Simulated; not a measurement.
Species: Mt. Configuration: [Rn] 5f14 6d7 7s2 (a chosen configuration; the ground configuration is not known). Method: scalar-relativistic Kohn-Sham, PBE, spin-polarised, spherical densities, point nucleus; open shells are filled with parallel spins first (spin-orbit coupling, left out, can overturn this in heavy ions); computed with a radial shooting solver on a logarithmic mesh with Libxc functionals.

Normalised radial functions P(r) = r R(r), r in bohr:

```
   r/bohr * 5f down (the largest magnitude, 1.26, reaches the edge; | marks zero)
 0.002216                             *
 0.003552                             *
 0.005649                             *
 0.009057                             *
  0.01452                             *
  0.02328                             *
  0.03702                             |*
  0.05936                             |  *
  0.09516                             |       *
   0.1526                             |              *
   0.2426                             |          *
    0.389                  *          |
   0.6236  *                          |
   0.9998          *                  |
    1.603                       *     |
    2.549                            *|
    4.087                             *
    6.552                             *
```

5f down: eigenvalue -49.616 eV, 1 radial node at r = 0.316 bohr, <r> = 0.774 bohr, 90 % of the charge inside 1.18 bohr.

Run time: the run behind this took 0.43 s (wall time) on one thread (processor not recorded).
